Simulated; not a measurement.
The numbers below are computed, except where a source is named.
The lutetium ion Lu+, 70 electrons, occupied as [Xe] 4f14 6s2.

Code: a radial shooting solver on a logarithmic mesh with Libxc functionals. Model: scalar-relativistic Kohn-Sham, HCTH/407, spin-polarised, spherical densities, point nucleus.

Energy parts (eV):
part                      energy
total                 -396519.41
kinetic                433268.90
electron-nucleus      -976511.31
Hartree                155130.16
exchange-correlation    -8407.16

Orbitals (lengths in bohr, moments of r in powers of bohr; <r^-3> diverges for s and p1/2):
| orbital | occ. | eigenvalue (eV) | <r^2> | <r^-3> |
|---|---|---|---|---|
| 1s | 2 | -63238.92 | 0.0005123 | - |
| 2s | 2 | -10782.03 | 0.007919 | - |
| 2p | 6 | -9490.114 | 0.006492 | 16860 |
| 3s | 2 | -2451.863 | 0.05165 | - |
| 3p | 6 | -2064.044 | 0.05221 | 3703 |
| 3d | 10 | -1598.745 | 0.04335 | 484.8 |
| 4s | 2 | -495.7926 | 0.2577 | - |
| 4p | 6 | -368.4460 | 0.2931 | 845.4 |
| 4d | 10 | -202.3232 | 0.3471 | 93.49 |
| 4f | 14 | -19.6197 | 0.6718 | 14.09 |
| 5s | 2 | -70.6059 | 1.529 | - |
| 5p | 6 | -40.9261 | 2.157 | 108.8 |
| 6s | 2 | -11.0082 | 12.23 | - |

The highest occupied level is 6s at -11.008 eV. For comparison, the ionisation energy in NIST's Atomic Spectra Database is 14.13 eV (semi-empirical). In exact Kohn-Sham theory the highest level is minus the ionisation energy, but local and semilocal functionals leave it too shallow, through self-interaction and a potential that decays too fast; potentials with the right tail come closer. Summed over all electrons, <r^2> = 56.51 bohr^2, which gives a Langevin (diamagnetic) susceptibility term of -44.8 x 10^-6 cm^3/mol.

The run behind this took 0.35 s of wall time on one thread (processor not recorded).
